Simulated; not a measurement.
The numbers below are computed, except where a source is named.
Species: Pu1.25+. Configuration: [Rn] 5f5.25 7s1.5 (fractional occupations, a model configuration).

Code: a radial shooting solver on a logarithmic mesh with Libxc functionals. Model: scalar-relativistic Kohn-Sham, BLYP, spin-unpolarised, spherical densities, finite nucleus; Fermi nuclear charge, rms radius 5.8948 fm.

Energy parts (eV):
total: -804099.32
kinetic: 952945.25
electron-nucleus: -2041126.91
Hartree: 297454.20
exchange-correlation: -13371.86

Orbitals (lengths in bohr, moments of r in powers of bohr; <r^-3> diverges for s and p1/2):
| orbital | occ. | eigenvalue (eV) | <1/r> | <r^4> | <r^-3> |
|---|---|---|---|---|---|
| 1s | 2 | -122196.3 | 127.4 | 1.747e-07 | - |
| 2s | 2 | -23048.45 | 30.06 | 0.00002366 | - |
| 2p | 6 | -19019.77 | 24.83 | 0.00002199 | 52080 |
| 3s | 2 | -5867.981 | 11.06 | 0.0008333 | - |
| 3p | 6 | -4754.885 | 9.598 | 0.001009 | 12740 |
| 3d | 10 | -3817.200 | 8.883 | 0.0007810 | 1388 |
| 4s | 2 | -1521.443 | 4.836 | 0.01665 | - |
| 4p | 6 | -1157.944 | 4.233 | 0.02334 | 3387 |
| 4d | 10 | -801.9430 | 3.824 | 0.02914 | 337.9 |
| 4f | 14 | -428.6197 | 3.483 | 0.03240 | 76.24 |
| 5s | 2 | -348.7930 | 2.199 | 0.2917 | - |
| 5p | 6 | -235.0061 | 1.892 | 0.4836 | 823.0 |
| 5d | 10 | -117.8321 | 1.575 | 0.9780 | 67.46 |
| 5f | 5.25 | -13.0580 | 1.003 | 11.15 | 6.886 |
| 6s | 2 | -59.9681 | 0.9387 | 7.005 | - |
| 6p | 6 | -32.8466 | 0.7407 | 17.52 | 130.7 |
| 7s | 1.5 | -11.3051 | 0.3512 | 294.3 | - |

The highest occupied level is 7s at -11.305 eV. The electron density at the nucleus is 8.03e+06 e/bohr^3 (large components only). The density falls to 0.001 e/bohr^3 at r = 4.69 bohr. Summed over all electrons, <r^2> = 75.04 bohr^2, which gives a Langevin (diamagnetic) susceptibility term of -59.4 x 10^-6 cm^3/mol.

The calculation behind this took 0.2 s of wall time on one thread (processor not recorded).
